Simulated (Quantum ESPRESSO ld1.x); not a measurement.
Isoelectronic series with 3 electrons, each ion in its NIST ground configuration. All-electron calculation, scalar-relativistic Kohn-Sham, LDA (Slater exchange, Perdew-Zunger correlation), spin-polarised, spherical densities, point nucleus; open shells are filled with parallel spins first. Program: ld1.x of Quantum ESPRESSO 7.5. Total energies (hartree) and orbital eigenvalues (hartree) (* marks an orbital that is empty in some or all of the ions):

ion     configuration  E (hartree)    2p up*  2s down*     2s up   1s down     1s up
Cf95+        [He] 2s1   -12635.924  -1234.44  -1405.77  -1411.80  -5515.58  -5517.31
Es96+        [He] 2s1   -12955.301  -1262.25  -1443.10  -1449.21  -5654.88  -5656.65
Fm97+        [He] 2s1   -13281.583  -1290.44  -1481.31  -1487.51  -5797.15  -5798.95
No99+        [He] 2s1   -13955.830  -1347.94  -1560.51  -1566.89  -6091.01  -6092.90
Lr100+       [He] 2s1   -14304.325  -1377.26  -1601.58  -1608.05  -6242.82  -6244.76

Estimate the row of Md98+ ([He] 2s1).

Answer. E (hartree) -13615.007; 2p up* -1319.00; 2s down* -1520.43; 2s up -1526.72; 1s down -5942.49; 1s up -5944.34.

Timing: 6 timed runs behind this needed 0.66 to 0.71 s of wall time each (median 0.67 s), on one thread (processor not recorded).
